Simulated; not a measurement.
**Molecular dynamics of BClH$_{7}$NO$_{2}$Si**

input.yaml

```yaml
crystal:
  periodic: [false, false, false]
  atoms:
    - { symbol: B, position_ang: [-0.140707, -0.021453, 0.442903] }
    - { symbol: "N", position_ang: [0.247883, 0.085427, 1.931902] }
    - { symbol: H, position_ang: [-0.335878, -0.454682, 2.578295] }
    - { symbol: H, position_ang: [1.238852, -0.117097, 2.108432] }
    - { symbol: O, position_ang: [0.936057, -0.290012, -0.39073] }
    - { symbol: H, position_ang: [0.659289, -0.409443, -1.314557] }
    - { symbol: Cl, position_ang: [-1.743302, -0.912766, 0.108943] }
    - { symbol: O, position_ang: [-0.529274, 1.633687, 0.455137] }
    - { symbol: Si, position_ang: [-1.972393, 2.406965, -0.035351] }
    - { symbol: H, position_ang: [-2.214255, 2.063203, -1.4732] }
    - { symbol: H, position_ang: [-3.142266, 2.015186, 0.820049] }
    - { symbol: H, position_ang: [-1.735526, 3.883245, 0.110761] }
    - { symbol: H, position_ang: [-0.180582, 1.379944, 1.508816] }
basis:
  gaussian: { orbitals: def2-SVP }
hamiltonian:
  xc: pbe
md:
  timestep: 0.5
  n_steps: 200
  ensemble: nve
  temperature: 300.0
  initial_velocities: maxwell_boltzmann
  seed: 11158
```

Launched with:

```bash
$ dft run input.yaml --threads 4 --pin off --max-ram 5120MiB --backend cpu --events-out ev --progress --plain --runs-dir out
```

It starts at the highest image of a converged band, a first-order saddle point between two minima.

Output, in part (one step line in 7, the closing report, with atoms numbered from 0):

```
md step     0: t =     0.00 fs  T =   300.0 K  F+E_penalty+E_count = -26751.03141189 eV  E_kin = 0.426558 eV  conserved = -26750.60485390 eV  (29 SCF iters)
md step     7: t =     3.50 fs  T =   197.2 K  F+E_penalty+E_count = -26750.88410466 eV  E_kin = 0.280327 eV  conserved = -26750.60377755 eV  (31 SCF iters)
md step    14: t =     7.00 fs  T =   165.0 K  F+E_penalty+E_count = -26750.83833549 eV  E_kin = 0.234658 eV  conserved = -26750.60367724 eV  (31 SCF iters)
md step    21: t =    10.50 fs  T =   268.9 K  F+E_penalty+E_count = -26750.98618178 eV  E_kin = 0.382346 eV  conserved = -26750.60383540 eV  (31 SCF iters)
md step    28: t =    14.00 fs  T =   561.1 K  F+E_penalty+E_count = -26751.40220913 eV  E_kin = 0.797797 eV  conserved = -26750.60441241 eV  (31 SCF iters)
md step    35: t =    17.50 fs  T =   664.7 K  F+E_penalty+E_count = -26751.54970465 eV  E_kin = 0.945150 eV  conserved = -26750.60455423 eV  (31 SCF iters)
md step    42: t =    21.00 fs  T =   610.5 K  F+E_penalty+E_count = -26751.47349885 eV  E_kin = 0.868042 eV  conserved = -26750.60545730 eV  (31 SCF iters)
md step    49: t =    24.50 fs  T =   524.5 K  F+E_penalty+E_count = -26751.35007994 eV  E_kin = 0.745801 eV  conserved = -26750.60427876 eV  (31 SCF iters)
md step    56: t =    28.00 fs  T =   543.5 K  F+E_penalty+E_count = -26751.37676365 eV  E_kin = 0.772727 eV  conserved = -26750.60403711 eV  (31 SCF iters)
md step    63: t =    31.50 fs  T =   589.3 K  F+E_penalty+E_count = -26751.44426529 eV  E_kin = 0.837892 eV  conserved = -26750.60637369 eV  (30 SCF iters)
md step    70: t =    35.00 fs  T =   458.5 K  F+E_penalty+E_count = -26751.25712598 eV  E_kin = 0.651859 eV  conserved = -26750.60526667 eV  (31 SCF iters)
md step    77: t =    38.50 fs  T =   453.1 K  F+E_penalty+E_count = -26751.24810029 eV  E_kin = 0.644291 eV  conserved = -26750.60380886 eV  (30 SCF iters)
md step    84: t =    42.00 fs  T =   501.0 K  F+E_penalty+E_count = -26751.31706428 eV  E_kin = 0.712335 eV  conserved = -26750.60472919 eV  (30 SCF iters)
md step    91: t =    45.50 fs  T =   588.5 K  F+E_penalty+E_count = -26751.44275698 eV  E_kin = 0.836833 eV  conserved = -26750.60592411 eV  (30 SCF iters)
md step    98: t =    49.00 fs  T =   508.3 K  F+E_penalty+E_count = -26751.32717747 eV  E_kin = 0.722773 eV  conserved = -26750.60440487 eV  (30 SCF iters)
md step   105: t =    52.50 fs  T =   339.2 K  F+E_penalty+E_count = -26751.08581163 eV  E_kin = 0.482357 eV  conserved = -26750.60345434 eV  (32 SCF iters)
md step   112: t =    56.00 fs  T =   416.9 K  F+E_penalty+E_count = -26751.19752115 eV  E_kin = 0.592829 eV  conserved = -26750.60469254 eV  (32 SCF iters)
md step   119: t =    59.50 fs  T =   614.2 K  F+E_penalty+E_count = -26751.47898578 eV  E_kin = 0.873318 eV  conserved = -26750.60566792 eV  (29 SCF iters)
md step   126: t =    63.00 fs  T =   425.1 K  F+E_penalty+E_count = -26751.20804120 eV  E_kin = 0.604405 eV  conserved = -26750.60363609 eV  (29 SCF iters)
md step   133: t =    66.50 fs  T =   366.9 K  F+E_penalty+E_count = -26751.12538745 eV  E_kin = 0.521653 eV  conserved = -26750.60373495 eV  (31 SCF iters)
md step   140: t =    70.00 fs  T =   607.8 K  F+E_penalty+E_count = -26751.47021194 eV  E_kin = 0.864272 eV  conserved = -26750.60593979 eV  (29 SCF iters)
md step   147: t =    73.50 fs  T =   605.2 K  F+E_penalty+E_count = -26751.46598430 eV  E_kin = 0.860510 eV  conserved = -26750.60547463 eV  (29 SCF iters)
md step   154: t =    77.00 fs  T =   466.0 K  F+E_penalty+E_count = -26751.26679943 eV  E_kin = 0.662600 eV  conserved = -26750.60419991 eV  (30 SCF iters)
md step   161: t =    80.50 fs  T =   466.1 K  F+E_penalty+E_count = -26751.26720366 eV  E_kin = 0.662692 eV  conserved = -26750.60451214 eV  (31 SCF iters)
md step   168: t =    84.00 fs  T =   556.5 K  F+E_penalty+E_count = -26751.39627789 eV  E_kin = 0.791208 eV  conserved = -26750.60506950 eV  (31 SCF iters)
md step   175: t =    87.50 fs  T =   569.0 K  F+E_penalty+E_count = -26751.41334990 eV  E_kin = 0.809063 eV  conserved = -26750.60428703 eV  (32 SCF iters)
md step   182: t =    91.00 fs  T =   661.3 K  F+E_penalty+E_count = -26751.54516073 eV  E_kin = 0.940279 eV  conserved = -26750.60488193 eV  (30 SCF iters)
md step   189: t =    94.50 fs  T =   545.4 K  F+E_penalty+E_count = -26751.37968253 eV  E_kin = 0.775444 eV  conserved = -26750.60423843 eV  (29 SCF iters)
md step   196: t =    98.00 fs  T =   477.7 K  F+E_penalty+E_count = -26751.28377998 eV  E_kin = 0.679223 eV  conserved = -26750.60455740 eV  (31 SCF iters)
md step   200: t =   100.00 fs  T =   517.3 K  F+E_penalty+E_count = -26751.33969806 eV  E_kin = 0.735503 eV  conserved = -26750.60419492 eV  (31 SCF iters)
Total energy: -26751.33973683 eV, -983.0936026192 hartree
Atom 0 at    -0.146136     0.215986     0.339772 Å, force    -0.062123    -0.207472    -0.910272 eV/Å
Atom 1 at     0.096317    -0.148542     1.861197 Å, force     4.180883     0.728011     0.036042 eV/Å
Atom 2 at     0.428819    -1.155069     1.983106 Å, force    -1.443508     1.303650     0.188625 eV/Å
Atom 3 at     0.927794     0.471881     2.107006 Å, force    -0.921343    -0.615468     0.130932 eV/Å
Atom 4 at     1.018634    -0.219228    -0.320618 Å, force     0.092475    -0.240075    -0.283396 eV/Å
Atom 5 at     0.964333    -0.195957    -1.291026 Å, force    -0.112048     0.142053     0.105296 eV/Å
Atom 6 at    -1.714258    -0.871418     0.244857 Å, force    -0.905059    -0.533774    -0.984951 eV/Å
Atom 7 at    -0.496607     1.598166     0.255392 Å, force    -0.808577     0.787063    -0.070491 eV/Å
Atom 8 at    -1.996018     2.396690    -0.056259 Å, force     1.035448    -0.861194    -0.721123 eV/Å
Atom 9 at    -2.632293     1.923035    -1.342721 Å, force     0.042867    -0.077265     0.107290 eV/Å
Atom 10 at    -2.974420     2.132951     1.038877 Å, force    -0.079759     0.231695     0.288788 eV/Å
Atom 11 at    -1.700877     3.850421    -0.346573 Å, force     0.042940    -0.098634     0.449254 eV/Å
Atom 12 at    -0.751708     0.310365     2.138575 Å, force    -1.062194    -0.558591     1.664006 eV/Å
Dipole moment:     0.419553    -0.027249     0.677221 e Å
```

The run went to its last step. The conserved energy stayed within 0.16 meV per atom of its start (net change 0.051 meV per atom), so the integration is sound. The kinetic energy rose, since the run started high on the potential surface and went downhill. A run of 0.1 ps of so small a system gives no equilibrium averages. The orbitals stay closed-shell, which can raise the energy where a bond breaks towards radicals; this wasn't checked here.

Between its relaxed ends the band would form B1–O8, N2–H13 and break O8–H13. These pairs go: B1–O8 1.70 → 1.43 Å, N2–H13 1.43 → 1.00 Å, O8–H13 1.14 → 2.30 Å. In the last frame they stand as after the step (other bonds may differ from the relaxed reactants and products). It ends as one piece, BClH7NO2Si. Pairs count as bonded within 1.25 times the sum of covalent radii (0.12 Å more for H–H).

Last frame:

```xyz
13
Properties=species:S:1:pos:R:3
B -0.146 0.216 0.340
N 0.096 -0.148 1.861
H 0.429 -1.155 1.983
H 0.928 0.472 2.107
O 1.019 -0.219 -0.321
H 0.964 -0.196 -1.291
Cl -1.714 -0.871 0.245
O -0.497 1.598 0.255
Si -1.996 2.397 -0.056
H -2.632 1.923 -1.343
H -2.974 2.133 1.039
H -1.701 3.850 -0.347
H -0.752 0.310 2.139
```

Time of the run: 2.5 min on 4 threads of Intel(R) Xeon(R) 6975P-C (Granite Rapids) (shared host), peak memory 0.19 GiB.
